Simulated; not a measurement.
Results of a calculation; reference values are marked as such.
Neutral polonium, 84 electrons, occupied as [Xe] 4f14 5d10 6s1.75 6p4 5f0.25 (fractional occupations, a model configuration).

Level of theory: Dirac Kohn-Sham, LDA (Slater exchange, Perdew-Zunger correlation), spin-unpolarised, spherical densities, finite nucleus; open shells are shared between the two j in proportion to 2j + 1; Fermi nuclear charge, rms radius 5.5628 fm (a radial shooting solver on a logarithmic mesh with Libxc functionals).

Energy parts (hartree):
| part | energy |
|---|---|
| total | -22228.4580 |
| kinetic | 26074.3595 |
| electron-nucleus | -56426.5670 |
| Hartree | 8518.8144 |
| exchange-correlation | -395.0649 |

Orbitals (lengths in bohr, moments of r in powers of bohr; <r^-3> diverges for s and p1/2):
1s1/2: occ. 2; eigenvalue (hartree) -3416.418; <1/r> 105.0; <r^2> 0.0003362; <r> 0.01555
2s1/2: occ. 2; eigenvalue (hartree) -616.2147; <1/r> 26.09; <r^2> 0.005025; <r> 0.06472
2p1/2: occ. 2; eigenvalue (hartree) -592.8290; <1/r> 26.07; <r^2> 0.003519; <r> 0.05293
2p3/2: occ. 4; eigenvalue (hartree) -502.6638; <1/r> 20.52; <r^2> 0.004697; <r> 0.06210; <r^-3> 25460
3s1/2: occ. 2; eigenvalue (hartree) -149.5838; <1/r> 9.560; <r^2> 0.03254; <r> 0.1683
3p1/2: occ. 2; eigenvalue (hartree) -138.9010; <1/r> 9.479; <r^2> 0.02947; <r> 0.1588
3p3/2: occ. 4; eigenvalue (hartree) -118.6482; <1/r> 8.022; <r^2> 0.03576; <r> 0.1755; <r^-3> 6070
3d3/2: occ. 4; eigenvalue (hartree) -101.0094; <1/r> 7.926; <r^2> 0.02717; <r> 0.1521; <r^-3> 1069
3d5/2: occ. 6; eigenvalue (hartree) -96.72842; <1/r> 7.607; <r^2> 0.02886; <r> 0.1572; <r^-3> 863.3
4s1/2: occ. 2; eigenvalue (hartree) -34.81329; <1/r> 4.073; <r^2> 0.1549; <r> 0.3702
4p1/2: occ. 2; eigenvalue (hartree) -30.13367; <1/r> 3.967; <r^2> 0.1564; <r> 0.3705
4p3/2: occ. 4; eigenvalue (hartree) -25.09959; <1/r> 3.460; <r^2> 0.1870; <r> 0.4056; <r^-3> 1516
4d3/2: occ. 4; eigenvalue (hartree) -17.45249; <1/r> 3.269; <r^2> 0.1923; <r> 0.4081; <r^-3> 244.3
4d5/2: occ. 6; eigenvalue (hartree) -16.51283; <1/r> 3.156; <r^2> 0.2027; <r> 0.4192; <r^-3> 192.4
4f5/2: occ. 6; eigenvalue (hartree) -6.55518; <1/r> 2.836; <r^2> 0.2162; <r> 0.4262; <r^-3> 43.55
4f7/2: occ. 8; eigenvalue (hartree) -6.33532; <1/r> 2.794; <r^2> 0.2223; <r> 0.4322; <r^-3> 41.17
5s1/2: occ. 2; eigenvalue (hartree) -6.37770; <1/r> 1.723; <r^2> 0.7342; <r> 0.8095
5p1/2: occ. 2; eigenvalue (hartree) -4.72149; <1/r> 1.604; <r^2> 0.8301; <r> 0.8584
5p3/2: occ. 4; eigenvalue (hartree) -3.71476; <1/r> 1.417; <r^2> 1.010; <r> 0.9467; <r^-3> 299.2
5d3/2: occ. 4; eigenvalue (hartree) -1.37631; <1/r> 1.145; <r^2> 1.530; <r> 1.152; <r^-3> 33.98
5d5/2: occ. 6; eigenvalue (hartree) -1.24881; <1/r> 1.102; <r^2> 1.641; <r> 1.193; <r^-3> 26.09
5f5/2: occ. 0.107143; eigenvalue (hartree) -0.00670; <1/r> 0.02666; <r^2> 1649; <r> 39.61; <r^-3> 0.00002305
5f7/2: occ. 0.142857; eigenvalue (hartree) -0.00670; <1/r> 0.02666; <r^2> 1649; <r> 39.61; <r^-3> 0.00002305
6s1/2: occ. 1.75; eigenvalue (hartree) -0.70029; <1/r> 0.6355; <r^2> 4.697; <r> 2.040
6p1/2: occ. 1.33333; eigenvalue (hartree) -0.34820; <1/r> 0.5172; <r^2> 7.070; <r> 2.485
6p3/2: occ. 2.66667; eigenvalue (hartree) -0.25243; <1/r> 0.4445; <r^2> 9.369; <r> 2.857; <r^-3> 26.71
6d3/2: occ. 0; eigenvalue (hartree) -0.00929; <1/r> 0.03106; <r^2> 1345; <r> 35.47; <r^-3> 0.001831
6d5/2: occ. 0; eigenvalue (hartree) -0.00928; <1/r> 0.03084; <r^2> 1349; <r> 35.54; <r^-3> 0.001130
6f5/2: occ. 0; eigenvalue (hartree) -0.00095; <1/r> 0.02171; <r^2> 3280; <r> 54.11; <r^-3> 0.00001905
6f7/2: occ. 0; eigenvalue (hartree) -0.00095; <1/r> 0.02171; <r^2> 3280; <r> 54.11; <r^-3> 0.00001905
7s1/2: occ. 0; eigenvalue (hartree) -0.05750; <1/r> 0.2041; <r^2> 43.39; <r> 6.160
7p1/2: occ. 0; eigenvalue (hartree) -0.01483; <1/r> 0.1109; <r^2> 232.1; <r> 13.06
7p3/2: occ. 0; eigenvalue (hartree) -0.01233; <1/r> 0.05610; <r^2> 732.0; <r> 24.64; <r^-3> 0.3237

The highest occupied level is 5f7/2 at -0.182 eV. The configuration is held as typed, so some empty levels lie below it. The electron density at the nucleus is 3.203e+06 e/bohr^3. Summed over all electrons, <r^2> = 485.1 bohr^2, which gives a Langevin (diamagnetic) susceptibility term of -384 x 10^-6 cm^3/mol.

Run time: the calculation behind this took 0.27 s (wall time) on one thread (processor not recorded).
